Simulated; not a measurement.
Og, 118 electrons, occupied as [Rn] 5f14 6d10 7s2 7p4 7d2 (a chosen configuration; the ground configuration is not known).

Calculated with a radial shooting solver on a logarithmic mesh with Libxc functionals: scalar-relativistic Kohn-Sham, PBE, spin-polarised, spherical densities, finite nucleus; open shells are filled with parallel spins first (spin-orbit coupling, left out, can overturn this in heavy ions); Fermi nuclear charge, rms radius 6.14 fm (estimated from 0.836 A^(1/3) + 0.57 fm).

Energy parts (hartree):
part                        energy
total                  -54156.4901
kinetic                 75573.7781
electron-nucleus      -147774.4596
Hartree                 18800.1729
exchange-correlation     -755.9814

Orbitals (lengths in bohr, moments of r in powers of bohr; <r^-3> diverges for s and p1/2):
| orbital | occ. | eigenvalue (hartree) | <1/r> | <r^-3> | <r^2> |
|---|---|---|---|---|---|
| 1s up | 1 | -8184.060 | 217.3 | - | 0.0001153 |
| 1s down | 1 | -8184.059 | 217.3 | - | 0.0001153 |
| 2s up | 1 | -1713.759 | 51.20 | - | 0.001664 |
| 2s down | 1 | -1713.758 | 51.20 | - | 0.001664 |
| 2p up | 3 | -1232.750 | 33.78 | 151000 | 0.001858 |
| 2p down | 3 | -1232.749 | 33.78 | 151000 | 0.001858 |
| 3s up | 1 | -465.9777 | 17.90 | - | 0.01098 |
| 3s down | 1 | -465.9770 | 17.90 | - | 0.01098 |
| 3p up | 3 | -338.6470 | 13.26 | 40700 | 0.01390 |
| 3p down | 3 | -338.6463 | 13.26 | 40700 | 0.01390 |
| 3d up | 5 | -270.0190 | 11.78 | 3268 | 0.01202 |
| 3d down | 5 | -270.0183 | 11.78 | 3268 | 0.01202 |
| 4s up | 1 | -137.4425 | 7.769 | - | 0.04896 |
| 4s down | 1 | -137.4415 | 7.769 | - | 0.04896 |
| 4p up | 3 | -96.35459 | 6.068 | 12100 | 0.06463 |
| 4p down | 3 | -96.35361 | 6.068 | 12100 | 0.06463 |
| 4d up | 5 | -70.31945 | 5.389 | 922.7 | 0.06998 |
| 4d down | 5 | -70.31841 | 5.389 | 922.8 | 0.06998 |
| 4f up | 7 | -47.26978 | 5.008 | 216.4 | 0.06240 |
| 4f down | 7 | -47.26878 | 5.008 | 216.4 | 0.06239 |
| 5s up | 1 | -38.21031 | 3.700 | - | 0.1851 |
| 5s down | 1 | -38.20836 | 3.700 | - | 0.1851 |
| 5p up | 3 | -24.34182 | 2.938 | 3602 | 0.2563 |
| 5p down | 3 | -24.34009 | 2.938 | 3602 | 0.2563 |
| 5d up | 5 | -14.65060 | 2.519 | 247.7 | 0.3238 |
| 5d down | 5 | -14.64855 | 2.519 | 247.7 | 0.3238 |
| 5f up | 7 | -5.94455 | 2.113 | 45.68 | 0.4301 |
| 5f down | 7 | -5.94178 | 2.114 | 45.69 | 0.4300 |
| 6s up | 1 | -8.39978 | 1.741 | - | 0.7161 |
| 6s down | 1 | -8.39495 | 1.741 | - | 0.7161 |
| 6p up | 3 | -4.36606 | 1.332 | 836.1 | 1.115 |
| 6p down | 3 | -4.36120 | 1.332 | 836.3 | 1.114 |
| 6d up | 5 | -1.57613 | 1.001 | 41.39 | 1.900 |
| 6d down | 5 | -1.56443 | 1.006 | 41.83 | 1.876 |
| 7s up | 1 | -1.26281 | 0.7334 | - | 3.505 |
| 7s down | 1 | -1.22758 | 0.7427 | - | 3.433 |
| 7p up | 3 | -0.46460 | 0.4993 | 109.2 | 7.157 |
| 7p down | 1 | -0.40475 | 0.5032 | 112.6 | 7.143 |
| 7d up | 2 | -0.04879 | 0.2443 | 1.741 | 32.03 |

The highest occupied level is 7d up at -1.328 eV. The electron density at the nucleus is 7.185e+07 e/bohr^3 (large components only). Summed over all electrons, <r^2> = 140.1 bohr^2, which gives a Langevin (diamagnetic) susceptibility term of -111 x 10^-6 cm^3/mol. The density falls to 0.001 e/bohr^3 at r = 5.43 bohr. The spin density at the nucleus is -202.1 e/bohr^3 (1s -7.2, 2s 2.6, 3s 2.6, 4s 1.1, 5s 1.6, 6s -4.6, 7s -198.2). Spin moment in Bohr magnetons: 4.

Timing: the run behind this took 0.46 s of wall time on one thread (processor not recorded).
